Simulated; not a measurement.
The numbers below are computed, except where a source is named.
How relativity changes the ionisation of the thorium ion Th+ ([Rn] 6d1 7s2) to Th2+ ([Rn] 5f1 6d1). Spin-unpolarised spherical Kohn-Sham, PBEsol, point nucleus unless stated (finite: rms radius 5.7848 fm), a radial shooting solver on a logarithmic mesh with Libxc functionals. A level marked "c x" has the speed of light scaled by that factor and shares open shells by 2j + 1; other Dirac levels either fill j = l - 1/2 first or share by 2j + 1.

\begin{tabular}{lrrrrr}
level & E(Th+) (hartree) & E(Th2+) (hartree) & IE (eV) & HOMO & <r> HOMO (bohr) \\ \hline
non-rel. & -24358.2009 & -24358.0925 & 2.950 & 7s & 4.099 \\
scalar-rel. & -26440.8204 & -26440.3796 & 11.994 & 6d & 2.848 \\
scalar-rel., finite nucleus & -26426.6888 & -26426.2491 & 11.963 & 6d & 2.847 \\
Dirac, 2j+1 shares & -26529.6698 & -26529.2223 & 12.177 & 6d5/2 & 2.904 \\
Dirac, low j first & -26529.6837 & -26529.2482 & 11.851 & 6d3/2 & 2.796 \\
Dirac, 2j+1 shares, finite nucleus & -26515.2821 & -26514.8358 & 12.145 & 6d5/2 & 2.904 \\
Dirac, c x 1.25 & -25616.7924 & -25616.4755 & 8.624 & 7s1/2 & 3.864 \\
Dirac, c x 10 & -24375.2924 & -24375.1809 & 3.034 & 7s1/2 & 4.096 \\
\end{tabular}

NIST Atomic Spectra Database: 12.1 eV (measured). The relativistic part of the total energy of Th+ is -2157 hartree (Dirac, 2j+1 shares, finite nucleus), 8.9 % of the non-relativistic value. Spin polarisation and multiplet splitting of open shells are left out at every level.

Beside tabulated values, note that relativity, absent from the non-relativistic runs, is large for the heavy elements, and spin-unpolarised runs miss the spin-polarisation part of the exchange energy of open shells, and scalar-relativistic runs lack spin-orbit coupling.

Run times: 16 timed runs behind this took 0.11 to 0.2 s of wall time each (median 0.17 s), on one thread (processor not recorded).
